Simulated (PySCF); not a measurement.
# Input and output

[WO(CH3)5]− (singlet). PySCF 2.14.0, RKS PBE0, W def2-SVP with ECP60, O def2-SVP, C def2-SVP, H def2-SVP; non-relativistic Hamiltonian with scalar-relativistic core potentials where named; density fitting; no spin-orbit coupling. Purpose: singlet excitations, Tamm-Dancoff PBE0.

```python
mol = gto.M(atom='''
W      0.13958    -0.02885     0.08052
O      1.60350    -0.13300     0.99431
C     -0.93523     1.37024     1.46260
H     -2.02137     1.41511     1.22178
H     -0.84378     1.04351     2.52071
H     -0.54289     2.40818     1.38557
C     -1.08269    -1.37535     1.38916
H     -0.81163    -2.44393     1.24542
H     -0.94826    -1.12673     2.46412
H     -2.16862    -1.28370     1.16170
C      1.45866    -0.06064    -1.75731
H      0.95347     0.00031    -2.74282
H      2.17388     0.78964    -1.68417
H      2.05129    -1.00311    -1.73312
C     -0.37976     1.79822    -1.12452
H     -0.45873     1.58796    -2.21348
H     -1.30989     2.31368    -0.79822
H      0.44860     2.53231    -1.00573
C     -0.59869    -1.70821    -1.22463
H     -0.63594    -1.43448    -2.30210
H      0.11942    -2.55454    -1.13875
H     -1.59466    -2.10662    -0.93021''',
    basis={'W': 'def2-SVP', 'O': 'def2-SVP', 'C': 'def2-SVP', 'H': 'def2-SVP'},
    ecp={'W': 'def2-SVP'},
    charge=-1, spin=0)
mf = dft.RKS(mol, xc='PBE0')
mf.grids.atom_grid = (50, 194)
mf = mf.density_fit()  # fitting sets: W def2-universal-JKFIT, O def2-universal-JKFIT, C def2-universal-JKFIT, H def2-universal-JKFIT
mf.conv_tol = 1e-08; mf.max_cycle = 55
mf.kernel(dm0)  # dm0: converged density of the relaxed state
td = mf.TDA(); td.nstates = 8; td.kernel()
```

Run from Python with OMP_NUM_THREADS=4; the lines above give its settings. Where DIIS fails, smearing, a level shift and second-order steps follow.
It took 2.2 min on 4 threads of Arm Neoverse V1, on a shared host, from an already converged density.

(1) Where do the frontier levels lie, over both spins?

(2) What are the Mulliken charges and spins?

(3) Which singlet excitations follow (Tamm-Dancoff, 8 states)?

The geometry was relaxed with PBE (W def2-SVP with ECP60, O def2-SVP, C def2-SVP, H def2-SVP).

## Answers

(1) HOMO -2.15 eV, LUMO 3.49 eV. 

(2) 
```json
{"atom": "W1", "charge (e)": "0.931", "spin (e)": "0.000"}
{"atom": "O2", "charge (e)": "-0.378", "spin (e)": "0.000"}
{"atom": "C3", "charge (e)": "-0.373", "spin (e)": "0.000"}
{"atom": "H4", "charge (e)": "0.026", "spin (e)": "0.000"}
{"atom": "H5", "charge (e)": "0.025", "spin (e)": "0.000"}
{"atom": "H6", "charge (e)": "0.023", "spin (e)": "0.000"}
{"atom": "C7", "charge (e)": "-0.373", "spin (e)": "0.000"}
{"atom": "H8", "charge (e)": "0.022", "spin (e)": "0.000"}
{"atom": "H9", "charge (e)": "0.025", "spin (e)": "0.000"}
{"atom": "H10", "charge (e)": "0.025", "spin (e)": "0.000"}
{"atom": "C11", "charge (e)": "-0.334", "spin (e)": "0.000"}
{"atom": "H12", "charge (e)": "0.010", "spin (e)": "0.000"}
{"atom": "H13", "charge (e)": "0.030", "spin (e)": "0.000"}
{"atom": "H14", "charge (e)": "0.031", "spin (e)": "0.000"}
{"atom": "C15", "charge (e)": "-0.419", "spin (e)": "0.000"}
{"atom": "H16", "charge (e)": "0.023", "spin (e)": "0.000"}
{"atom": "H17", "charge (e)": "0.013", "spin (e)": "0.000"}
{"atom": "H18", "charge (e)": "0.039", "spin (e)": "0.000"}
{"atom": "C19", "charge (e)": "-0.421", "spin (e)": "0.000"}
{"atom": "H20", "charge (e)": "0.023", "spin (e)": "0.000"}
{"atom": "H21", "charge (e)": "0.038", "spin (e)": "0.000"}
{"atom": "H22", "charge (e)": "0.014", "spin (e)": "0.000"}
```

(3) 
| state | eV | oscillator strength |
| --- | --- | --- |
| 1 | 4.37 | 0.0116 |
| 2 | 4.59 | 0.0078 |
| 3 | 4.70 | 0.0003 |
| 4 | 4.79 | 0.0342 |
| 5 | 4.97 | 0.0004 |
| 6 | 5.22 | 0.0410 |
| 7 | 5.24 | 0.0113 |
| 8 | 5.33 | 0.0050 |
For an anion in a basis without diffuse functions, states above the detachment energy aren't bound: they are resonances at best, or continuum confined by the basis.
Functionals without range separation put charge-transfer states too low; the basis has no diffuse functions.
